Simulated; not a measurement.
Reaction (substitution at a C–O bond): `O=COC(F)[SiH3]` + `BS` → `BSC(F)[SiH3]` + `O=CO`

Program: an electronic-structure code. Geometries: PBE0-D4/def2-TZVP. ΔE: electronic, gas phase. CCSD(T)/CBS adds triple-zeta CCSD(T) − MP2 to the extrapolated MP2 energy (def2 sets, frozen cores). This one scheme is used for every species. Functionals use def2-TZVPP. B3LYP here is the variant with VWN-RPA as its local correlation; programs differ in this. Each species was taken in one conformer, which may not be the lowest.

Question: Is it downhill or uphill in electronic energy at CCSD(T)/CBS, and by how much? (Best estimate.)

Answer: The calculation gave: Downhill: ΔE = -21.4 kJ/mol.

Question: What do these levels give: PBE-D4, r2SCAN-D4, PBE0-D4, B3LYP-D4, ωB97M-V, r2SCAN, HF/def2-TZVPP, MP2/def2-TZVPP, CCSD(T)/def2-TZVPP, HF/def2-QZVPP, HF/CBS(def2), CCSD/CBS(def2)? (An estimate is asked.)

Answer: Computed: PBE-D4 -26.3, r2SCAN-D4 -20.2, PBE0-D4 -23.7, B3LYP-D4 -19.2, ωB97M-V -18.7, r2SCAN -19.8, HF/def2-TZVPP -3.4, MP2/def2-TZVPP -23.0, CCSD(T)/def2-TZVPP -15.6, HF/def2-QZVPP -3.5, HF/CBS(def2) -3.5, CCSD/CBS(def2) -19.3 kJ/mol.

Largest T1 diagnostic among the species: 0.016.

In def2-TZVPP, CCSD(T) changes the Hartree–Fock value by −12.2 kJ/mol (the triples alone add −2.1 kJ/mol) and MP2 changes it by −19.6 kJ/mol. The D4 term adds −3.8 kJ/mol with B3LYP and −1.9 kJ/mol with PBE0; it sums over pairs of atoms, weighted by their polarisabilities, and B3LYP, whose exchange is more repulsive, gets the larger term.

Wall-clock times of runs on species here (5 to 11 atoms): PBE-D4/def2-TZVPP single point (4 runs), 0.66 to 2.9 s each on 2 to 4 threads; r2SCAN-D4/def2-TZVPP single point (4 runs), 1.2 to 6 s each on 2 to 4 threads; PBE0-D4/def2-TZVP relaxation (4 runs), 4.1 to 64 s each on 2 to 4 threads; CCSD(T)/def2-QZVPP single point (2 runs), 12 s to 8 min each on 2 threads. They ran on various AMD EPYC and Arm Neoverse processors. The hosts were shared with other jobs. The program was a development build.
